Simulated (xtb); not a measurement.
xtb input (GFN2-xTB):

```bash
xtb mol.xyz --gfn 2 --ohess tight --chrg 1 --uhf 0
```
mol.xyz:
```
2

Ge     0.07599333    -0.06928519    -1.23552991
I     -0.01850440     0.07457412     1.22275589
```

End of the output:

```
    mode    ω/cm⁻¹     T·S(HO)/kcal·mol⁻¹    T·S(FR)/kcal·mol⁻¹   T·S(vib)
   ------------------------------------------------------------------------
   ------------------------------------------------------------------------

   temp. (K)  partition function   enthalpy   heat capacity  entropy
                                   cal/mol     cal/K/mol   cal/K/mol   J/K/mol
 298.15  VIB   1.24                  235.584      1.600      1.225
         ROT  0.340E+04              592.502      1.987     18.145
         INT  0.423E+04              828.086      3.588     19.370
         TR   0.273E+28             1481.254      4.968     41.758
         TOT                        2309.3396     8.5559    61.1278   255.7585

       T/K    H(0)-H(T)+PV         H(T)/Eh          T*S/Eh         G(T)/Eh
   ------------------------------------------------------------------------
    298.15    0.368017E-02    0.444888E-02    0.290438E-01   -0.245949E-01
   ------------------------------------------------------------------------

         :::::::::::::::::::::::::::::::::::::::::::::::::::::
         ::                  THERMODYNAMIC                  ::
         :::::::::::::::::::::::::::::::::::::::::::::::::::::
Note: The following floating-point exceptions are signalling: IEEE_DENORMAL
normal termination of xtb
         :: total free energy          -5.355024610239 Eh   ::
         ::.................................................::
         :: total energy               -5.330429721570 Eh   ::
         :: zero point energy           0.000768711161 Eh   ::
         :: G(RRHO) w/o ZPVE           -0.025363599830 Eh   ::
         :: G(RRHO) contrib.           -0.024594888669 Eh   ::
         :::::::::::::::::::::::::::::::::::::::::::::::::::::

optimized geometry written to: xtbopt.xyz

           -------------------------------------------------
          | TOTAL ENERGY               -5.330429721570 Eh   |
          | TOTAL ENTHALPY             -5.325980843462 Eh   |
          | TOTAL FREE ENERGY          -5.355024610239 Eh   |
          | GRADIENT NORM               0.000000660960 Eh/α |
          | HOMO-LUMO GAP               3.288669612484 eV   |
           -------------------------------------------------

------------------------------------------------------------------------
------------------------------------------------------------------------
 total:
 SCF:
 ANC optimizer:
 analytical hessian:
```
